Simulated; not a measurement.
Relaxation of Ge₂C₃ with RKS PBE-D4/def2-SVP.

```sh
$ dft run in.yaml --threads 4 --pin off --events-out ev --progress --plain --max-ram 4787MiB
```

```yaml
crystal:
  periodic: [false, false, false]
  atoms:
    - {symbol: Ge, position_ang: [-1.262220, -0.521210, -0.935160]}
    - {symbol: Ge, position_ang: [0.736880, -0.794020, 1.251380]}
    - {symbol: C, position_ang: [-0.561040, 0.507890, 0.576470]}
    - {symbol: C, position_ang: [0.656490, -0.269300, -0.633740]}
    - {symbol: C, position_ang: [0.429900, 1.076650, -0.258940]}
basis:
  gaussian: {orbitals: def2-SVP}
hamiltonian: {xc: pbe, dispersion: d4}
scf: {lower_state_search: "off"}
output: {orbitals: {seedname: orbitals}}
relax: {f_tol: 0.02, max_steps: 100}
```

Run time 3.1 s (4 threads of Arm Neoverse V2 on a shared host).

Positions (Å) and forces (eV/Å) at steps 1, 2, 3, 4, 5 of 5:

```xyz
5
step=1 energy=-116104.0980 eV
Ge   -1.262   -0.521   -0.935   -1.101   -0.990   -0.471
Ge    0.737   -0.794    1.251    0.239   -1.173    0.993
C    -0.561    0.508    0.576   -1.362    1.451    1.423
C     0.656   -0.269   -0.634    1.729   -0.522   -1.649
C     0.430    1.077   -0.259    0.495    1.235   -0.296
5
step=2 energy=-116104.3358 eV
Ge   -1.258   -0.585   -0.890   -0.559   -0.416   -0.296
Ge    0.685   -0.850    1.235    0.187   -0.519    0.521
C    -0.565    0.564    0.587   -0.553    0.929    0.621
C     0.694   -0.240   -0.665    0.919   -0.011   -0.842
C     0.444    1.112   -0.267    0.007    0.017   -0.004
5
step=3 energy=-116104.4118 eV
Ge   -1.262   -0.622   -0.870    0.007    0.052   -0.027
Ge    0.660   -0.885    1.233    0.034    0.049    0.002
C    -0.577    0.615    0.605    0.095    0.100   -0.075
C     0.734   -0.222   -0.699    0.007    0.156    0.012
C     0.445    1.114   -0.268   -0.142   -0.359    0.087
5
step=4 energy=-116104.4147 eV
Ge   -1.262   -0.616   -0.874    0.006    0.005    0.003
Ge    0.665   -0.879    1.234   -0.001    0.007   -0.006
C    -0.579    0.617    0.607    0.006    0.014   -0.004
C     0.736   -0.223   -0.701    0.005    0.015   -0.003
C     0.440    1.103   -0.265   -0.016   -0.040    0.010
5
step=5 energy=-116104.4148 eV
Ge   -1.262   -0.616   -0.874    0.002    0.000    0.002
Ge    0.665   -0.879    1.234   -0.003    0.000   -0.003
C    -0.580    0.617    0.607    0.003    0.001   -0.002
C     0.737   -0.224   -0.702    0.000    0.003    0.001
C     0.440    1.101   -0.265   -0.002   -0.004    0.001
```

The restricted singlet is unstable towards broken spin symmetry in Hartree–Fock (as tested in another run); at PBE-D4/def2-SVP this wasn't settled. Another isomer (singlet) lies 1.99 eV lower at PBE0-D4/def2-TZVP; other spin states weren't run for this one.
